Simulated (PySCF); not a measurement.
Isomers of C3H9NOSi, mass 103.045 u with the commonest isotopes. Method: PBE0-D3(BJ)/def2-SVP geometry optimisation, gas phase (PySCF). One conformer each, none proved a minimum here; rigid rotors.

Problem. Order these by rotational constant A, smallest first.
A. `[CH3:1][N:2]([CH3:3])[SiH2:4][CH:5]=[O:6]` with C1–N2–Si4–C5 -57°, N2–Si4–C5–O6 148°
B. `[CH2:1]=[CH:2][CH2:3][O:4][SiH2:5][NH2:6]` with C1–C2–C3–O4 1°, C2–C3–O4–Si5 -156°, C3–O4–Si5–N6 53°, O4–Si5–N6–H 64° and -96°
C. `[CH3:1][SiH2:2][NH:3][C:4]([CH3:5])=[O:6]` with C1–Si2–N3–C4 -63°, Si2–N3–C4–C5 -179°
D. `[CH3:1][N:2]([CH3:3])[C:4](=[O:5])[SiH3:6]` with C1–N2–C4–O5 179°

Solution. D (4355 MHz), C (5808 MHz), A (5966 MHz), B (6755 MHz).

Problem. Order these by rotational constant C, largest first.
A. `[CH2:1]=[CH:2][CH2:3][O:4][SiH2:5][NH2:6]` with C1–C2–C3–O4 1°, C2–C3–O4–Si5 -156°, C3–O4–Si5–N6 53°, O4–Si5–N6–H 64° and -96°
B. `[CH3:1][SiH2:2][NH:3][C:4]([CH3:5])=[O:6]` with C1–Si2–N3–C4 -63°, Si2–N3–C4–C5 -179°
C. `[CH2:1]=[CH:2][O:3][SiH2:4][NH:5][CH3:6]` with C1–C2–O3–Si4 -168°, C2–O3–Si4–N5 79°, O3–Si4–N5–C6 71°

Solution. B (1477 MHz), A (1304 MHz), C (1248 MHz).

Problem. Order these by radius of gyration √(Σ m r²/M), largest first.
A. `[CH2:1]=[CH:2][CH2:3][O:4][SiH2:5][NH2:6]` with C1–C2–C3–O4 1°, C2–C3–O4–Si5 -156°, C3–O4–Si5–N6 53°, O4–Si5–N6–H 64° and -96°
B. `[CH3:1][N:2]([CH3:3])[C:4](=[O:5])[SiH3:6]` with C1–N2–C4–O5 179°
C. `[CH3:1][N:2]([CH3:3])[SiH2:4][CH:5]=[O:6]` with C1–N2–Si4–C5 -57°, N2–Si4–C5–O6 148°
D. `[CH3:1][SiH2:2][NH:3][C:4]([CH3:5])=[O:6]` with C1–Si2–N3–C4 -63°, Si2–N3–C4–C5 -179°

Solution. A (2.017 Å), C (1.969 Å), D (1.882 Å), B (1.834 Å).

```
          SMILES  point group  Ia (u·Å²)  Ib (u·Å²)  Ic (u·Å²)      κ  μa (D)  μb (D)  μc (D)
    C=CCO[SiH2]N           C1      74.82     375.78     387.61  -0.98    0.64    2.23    0.01
  C[SiH2]NC(C)=O           C1      87.01     300.69     342.08  -0.91    0.61    2.50    1.75
  CN(C)[SiH2]C=O           C1      84.71     332.37     382.05  -0.91    3.02    0.24    0.61
CN(C)C(=O)[SiH3]            –     116.03     236.62     340.32  -0.55    1.50    3.21    0.01
    C=CO[SiH2]NC           C1      86.18     360.38     404.98  -0.93    1.56    0.60    1.40
```

Run times: 5 timed runs behind this (PBE0-D3(BJ)/def2-SVP geometry optimisation; inputs of 15 atoms) needed 85 s to 2.6 min of wall time each (median 2 min), on one thread of various Arm Neoverse processors (where recorded). Some hosts were shared with other jobs, which can slow a run.
